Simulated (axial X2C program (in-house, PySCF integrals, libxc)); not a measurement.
# Which molecule has these constants?

Calculated with an in-house relativistic program for diatomic molecules, spin-free (one-electron X2C) or two-component (2c: spin–orbit coupling with atomic mean-field Coulomb and Gaunt terms, which also bring small scalar terms), in Dyall basis sets with cores contracted in-house; open shells are unrestricted.

A two-component PBE0 calculation in a Dyall 3-zeta basis gave Re = 1.604 Å, ωe = 856.9 cm⁻¹, De = 3.55 eV, dipole magnitude 0.75 D, Ω = 3/2.

Problem. Which molecule is it?
A. SBr
B. SF
C. AtS

Solution. B. The others have SBr 2.122 Å and 476.5 cm⁻¹ (Ω = 3/2); AtS 2.410 Å and 369.6 cm⁻¹ (Ω = 3/2).

Each entry is the lowest single determinant of a limited PBE0 search at one distance. De goes to single-determinant-based atoms at the same level (for ions the charge split of lowest energy) and is withheld (n/a) where an atom does not fit its ground term or J level. Main or longest-lived isotopes. Some light 2c atoms are not at their ground J level, so De misses part of their lowering (0.04 eV or less). The functionals have no current term, which raises determinants with orbital currents.

Timing: 3 timed runs behind this (inputs of 2 atoms) took 2.1 to 12 s of wall time each, on one thread of Arm Neoverse V1 or Arm Neoverse V2 (where recorded). Some hosts were shared with other jobs, which can slow a run.
